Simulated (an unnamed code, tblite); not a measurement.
Cost and result up the ladder for Ge(OAc)2 (C₄H₆GeO₄) (15 atoms). The state is a singlet with charge 0. Geometry: PBE-D4/def2-SVP.

```xyz
15

Ge   -0.1762   -1.8005   -0.7651
O    -0.6981   -0.1357   -2.1840
C    -1.4816    0.2528   -1.2740
C    -2.3754    1.4499   -1.4329
O    -1.5092   -0.4059   -0.1534
H    -2.3360    1.8268   -2.4699
H    -2.0406    2.2448   -0.7351
H    -3.4133    1.1862   -1.1495
O     0.5125   -1.7669    1.3770
C     1.4109   -0.9823    0.9648
C     2.4756   -0.4262    1.8673
O     1.4079   -0.6357   -0.2885
H     2.4328   -0.9095    2.8591
H     2.3179    0.6663    1.9794
H     3.4728   -0.5641    1.4047
```

The unnamed code on 4 threads of Arm Neoverse V1 on a shared host; xTB runs through tblite. Times are rough, summed over both states, and most runs start from the orbitals of an earlier one. PBE0-D4/def2-TZVP serves as the yardstick here, not as an exact answer. The other state is a triplet.

The xTB rows come from tblite.

xTB has no spin-polarisation term.

```json
{"level": "GFN2-xTB", "functions": "47", "vertical triplet (eV)": "4.89", "difference from PBE0-D4/def2-TZVP (eV)": "0.52"}
{"level": "GFN1-xTB", "functions": "53", "vertical triplet (eV)": "4.92", "difference from PBE0-D4/def2-TZVP (eV)": "0.55"}
{"level": "PBE-D4/def2-TZVP (with forces)", "functions": "332", "wall time": "26 s", "vertical triplet (eV)": "4.18", "difference from PBE0-D4/def2-TZVP (eV)": "-0.19"}
{"level": "r2SCAN-D4/def2-TZVP", "functions": "332", "wall time": "46 s", "vertical triplet (eV)": "4.20", "difference from PBE0-D4/def2-TZVP (eV)": "-0.17"}
{"level": "PBE0-D4/def2-TZVP", "functions": "332", "wall time": "70 s", "vertical triplet (eV)": "4.37", "difference from PBE0-D4/def2-TZVP (eV)": "0.00"}
```
